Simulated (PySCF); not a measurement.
Choosing a molecule for a target property.

All species are isolated and taken at one optimised geometry, non-relativistic unless stated; the electronic structure was computed with PySCF and density fitting.

Dipoles, sizes and rotational constants follow the conformer. The torsions of the flexible species, by atom-mapped SMILES:
- `[CH3:1][CH2:2]/[N:3]=[C:4](/[CH3:5])[CH2:6][F:7]`: C1–C2–N3–C4 180°, N3–C4–C6–F7 180°
- `[CH3:1][Si@@:2]([F:3])([Cl:4])[CH2:5][C:6]([F:7])([F:8])[F:9]`: C1–Si2–C5–C6 -40°, Si2–C5–C6–F7 65°
- `[CH3:1][O:2]/[C:3]([SiH3:4])=[CH:5]\[C:6](=[O:7])[Cl:8]`: C1–O2–C3–Si4 179°, C3–C5–C6–O7 -1°

(1) Wanted: lowest singlet excitation above 4.8 eV (TDDFT wB97X-D/def2-SVPD) and electronic spatial extent ⟨r²⟩ about the centre of nuclear charge above 1500 bohr² (wB97X-D/def2-SVPD), at GFN2-xTB geometries. Which candidate meets both?
A. `N#CC#CC#CC`
B. `CC/N=C(/C)CF`
C. `CO/C([SiH3])=C\C(=O)Cl`
D. `FC(F)(C[Si@@](C)(Cl)F)F`

(2) Wanted: dipole moment below 3 D (wB97X-D/def2-SVPD) and smallest rotational constant above 1 GHz (GFN2-xTB), at GFN2-xTB geometries. Which candidate meets both?
A. `N#CC#CC#CC`
B. `CC/N=C(/C)CF`
C. `CO/C([SiH3])=C\C(=O)Cl`
D. `C[Si@@](F)(Cl)CC(F)(F)F`
E. `c12nsnc1c(ccc2)F`

(3) Wanted: lowest triplet excitation (Tamm–Dancoff) above 4 eV (TDA wB97X-D/def2-SVPD) and HOMO–LUMO gap above 12 eV (wB97X-D/def2-SVPD), at GFN2-xTB geometries. Which candidate meets both?
A. `CC/N=C(/C)CF`
B. `CO/C([SiH3])=C\C(=O)Cl`
C. `F[Si@@](CC(F)(F)F)(Cl)C`
D. `Fc1cccc2nsnc12`

Results:

(1) D. Computed values:
```csv
species,lowest singlet excitation,electronic spatial extent ⟨r²⟩ about the centre of nuclear charge
N#CC#CC#CC,3.97 eV,1336 bohr²
CO/C([SiH3])=C\C(=O)Cl,4.54 eV,1811 bohr²
CC/N=C(/C)CF,5.05 eV,1054 bohr²
FC(F)(C[Si@@](C)(Cl)F)F,8.56 eV,1699 bohr²
```

(2) B. Computed values:
```csv
species,dipole moment,smallest rotational constant
C[Si@@](F)(Cl)CC(F)(F)F,0.91 D,0.668 GHz
CC/N=C(/C)CF,1.37 D,1.104 GHz
c12nsnc1c(ccc2)F,2.17 D,0.737 GHz
CO/C([SiH3])=C\C(=O)Cl,3.56 D,0.581 GHz
N#CC#CC#CC,6.50 D,0.789 GHz
```

(3) C. Computed values:
| species | lowest triplet excitation (Tamm–Dancoff) | HOMO–LUMO gap |
| --- | --- | --- |
| Fc1cccc2nsnc12 | 2.63 eV | 7.81 eV |
| CO/C([SiH3])=C\C(=O)Cl | 3.32 eV | 9.06 eV |
| CC/N=C(/C)CF | 4.36 eV | 10.65 eV |
| F[Si@@](CC(F)(F)F)(Cl)C | 8.08 eV | 12.98 eV |

Cost: 5 timed runs behind this (TDDFT wB97X-D/def2-SVPD; inputs of 10 to 17 atoms) took 15 s to 4.1 min of wall time each (median 56 s), on one thread of various Arm Neoverse and Intel Xeon processors (where recorded). Some hosts were shared with other jobs.
